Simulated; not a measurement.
The tin ion Sn2+, configuration [Ar] 3d10 4s2 4p4 4d10 5s2 5d2 (not the ground configuration). Method: Dirac Kohn-Sham, PBE, spin-unpolarised, spherical densities, point nucleus; open shells fill j = l - 1/2 first; computed with a radial shooting solver on a logarithmic mesh with Libxc functionals.

X-ray form factor f0, the Fourier transform of the density (f0(0) = 48):

| sin(theta)/lambda (1/angstrom) | f0 (electrons) |
|---|---|
| 0.05 | 47.067 |
| 0.1 | 44.795 |
| 0.15 | 42.083 |
| 0.2 | 39.392 |
| 0.25 | 36.807 |
| 0.3 | 34.337 |
| 0.4 | 29.842 |
| 0.5 | 26.111 |
| 0.6 | 23.175 |
| 0.8 | 19.136 |
| 1 | 16.374 |
| 1.25 | 13.471 |
| 1.5 | 10.915 |
| 2 | 7.385 |

Time and hardware: the run behind this took 0.2 s of wall time on one thread (processor not recorded).
